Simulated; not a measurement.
A set of 12 reactions (group exchange), with CCSD(T)/CBS values in kJ/mol:

```json
{"reaction": "`S[SiH2][CH2][GeH3]` + BH₃ → `B[SiH2][CH2][GeH3]` + H₂S", "ΔE": "81.3"}
{"reaction": "`C=C(Cl)[SiH2]C` + `FC1=C[SiH2]1` → `C[SiH2]C1=C[SiH2]1` + `C=C(F)Cl`", "ΔE": "-18.7"}
{"reaction": "`FC[SiH2][InH2]` + SiH₄ → `[SiH3][SiH2][InH2]` + `CF`", "ΔE": "-27.7"}
{"reaction": "`[F][Sn]([SH])([Cl])[Cl]` + `C#N` → `N#[C][Sn]([F])([Cl])[Cl]` + H₂S", "ΔE": "64.4"}
{"reaction": "`[SiH3][CH2][AlH][GaH2]` + `C=C=CC` → `C=C=[C](C)[GaH2]` + `[AlH2][CH2][SiH3]`", "ΔE": "10.0"}
{"reaction": "`FC[SiH2][InH2]` + `BC(=N)CF` → `B[SiH2][InH2]` + `N=C(CF)CF`", "ΔE": "-17.4"}
{"reaction": "`S[SiH]1[SiH2][SiH2]1` + CH₃OH → `OC[SiH]1[SiH2][SiH2]1` + H₂S", "ΔE": "75.5"}
{"reaction": "`N=C[Si](N)(O)F` + `C=C(O)Br` → `N[Si](O)(F)Br` + `C=C(O)C=N`", "ΔE": "-180.2"}
{"reaction": "`ClC[BH][GeH3]` + CH₄ → `CC[BH][GeH3]` + HCl", "ΔE": "-3.8"}
{"reaction": "`S[SiH]1[SiH2][SiH2]1` + CH₄ → `C[SiH]1[SiH2][SiH2]1` + H₂S", "ΔE": "65.9"}
{"reaction": "`FC[SiH2][InH2]` + BH₃ → `B[SiH2][InH2]` + `CF`", "ΔE": "-29.7"}
{"reaction": "`[NH2][GaH][NH][SnH3]` + `CCF` → `C[CH](F)[GaH][NH2]` + `[NH2][SnH3]`", "ΔE": "88.6"}
```

Program: an electronic-structure code. Geometries: PBE0-D4/def2-TZVP. ΔE: electronic, gas phase. CCSD(T)/CBS adds triple-zeta CCSD(T) − MP2 to the extrapolated MP2 energy (def2 sets, frozen cores). This one scheme is used for every species. Functionals use def2-TZVPP. B3LYP here is the variant with VWN-RPA as its local correlation; programs differ in this. def2 core potentials past Kr. For Br, Ga, Ge, In, Sn outer-core shells are correlated without core-valence functions, which leaves a few kJ/mol of doubt a bond. Scalar relativity is left out up to krypton. Each species was taken in one conformer, which may not be the lowest. Close contacts that the SMILES don't draw, and that count in the energies: B···Cl 2.16 Å in `ClC[BH][GeH3]`.

Task: Give the mean, mean absolute and largest difference (level minus CCSD(T)/CBS, kJ/mol) for: PBE-D4, r2SCAN-D4, B3LYP-D4, ωB97M-V, B2PLYP, r2SCAN, PBE0, HF/def2-TZVPP, MP2/def2-TZVPP, CCSD/def2-TZVPP, CCSD(T)/def2-TZVPP, HF/def2-QZVPP, MP2/def2-QZVPP, MP2/CBS(def2). (An estimate is asked.)

Result: the program gave:
```
             level  mean  mean absolute  largest
            PBE-D4  -3.5            9.7    -24.4
         r2SCAN-D4  -2.1            6.0    -11.7
          B3LYP-D4   1.3            2.7      8.3
           ωB97M-V   1.3            3.7      9.0
            B2PLYP   0.4            2.2      6.5
            r2SCAN  -2.2            6.1    -12.0
              PBE0  -3.4            7.0    -14.4
     HF/def2-TZVPP   5.4           14.6     52.8
    MP2/def2-TZVPP  -0.5            4.5    -13.7
   CCSD/def2-TZVPP  -1.0            4.5     -8.6
CCSD(T)/def2-TZVPP  -1.6            2.5     -8.3
     HF/def2-QZVPP   5.3           14.9     52.6
    MP2/def2-QZVPP   0.3            5.0    -13.4
     MP2/CBS(def2)   1.0            5.7    -12.8
```

The largest T1 diagnostic in the set is 0.015, for `B[SiH2][InH2]` (customary mark 0.02).

CCSD(T)/CBS is a level of theory with its own doubt, and the functionals carry their triple-zeta basis error, so these figures describe this set and don't rank the functionals.

Wall-clock times of runs on species here (2 to 13 atoms): PBE-D4/def2-TZVPP single point (38 runs), 0.2 to 4.8 s each; B3LYP-D4/def2-TZVPP single point (38 runs), 0.25 to 9.5 s each; B97M-V/def2-TZVPP single point (32 runs), 0.55 to 14 s each; wB97M-V/def2-TZVPP single point (38 runs), 0.7 to 22 s each; PBE0-D4/def2-TZVP relaxation (38 runs), 0.6 s to 2.7 min each; CCSD(T)/def2-TZVPP single point (38 runs), 0.25 s to 6.1 min each. They ran on 2 to 4 threads of various Arm Neoverse and Intel Xeon processors (where recorded). Some hosts were shared, and the program was a development build.
